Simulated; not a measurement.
The cluster B2C4⁻. Total charge -1; doublet. Geometry r2SCAN-D4/def2-SVPD; atoms count from 1.

```xyz
6

B     0.2329    0.6358   -0.1601
B    -1.1635   -3.1645    0.8018
C    -0.6506   -1.8403    0.4380
C     1.1177    3.1064   -0.7605
C     0.6988    1.9341   -0.4767
C    -0.2353   -0.6716    0.1576
```

The relaxed charge -1 doublet is spin-contaminated (final ⟨S²⟩ up to 1.05, 0.75 for a pure state). The geometry of the doublet was relaxed on an unsound state (⟨S²⟩ 1.29, where a pure state has 0.75). The structure comes from a short search, and lower isomers may exist.

Q: Estimate the Mulliken populations from the PBE0/def2-TZVPD orbitals of the program.

A: 
| atom | charge (e) | spin (α − β) |
| --- | --- | --- |
| B1 | -0.62 | 0.27 |
| B2 | -0.91 | 0.35 |
| C3 | 0.53 | 0.24 |
| C4 | -0.75 | 0.17 |
| C5 | 0.59 | -0.04 |
| C6 | 0.15 | 0.00 |
Mulliken values and Mayer orders depend strongly on the basis. With diffuse functions, as here, like atoms can get unlike values, and bond orders can come out too low or too high.

Q: Where does the spin sit?

A: Summed by element: B 0.62, C 0.38, of 1 unpaired in all. Largest on single atoms: B2 0.35, B1 0.27, C3 0.24.

Q: And the Mayer bond orders between bonded heavy atoms (over 0.3)?

A: B1–C5 1.55 (1.42 Å); B1–C6 1.54 (1.42 Å); B2–C3 0.42 (1.47 Å); C3–C6 2.25 (1.27 Å); C4–C5 0.64 (1.28 Å). Values over 0.3 also appear between atoms too far apart for a bond (B1–C4 0.32 at 2.69 Å); they arise where an orbital or an unpaired electron spreads over both atoms.
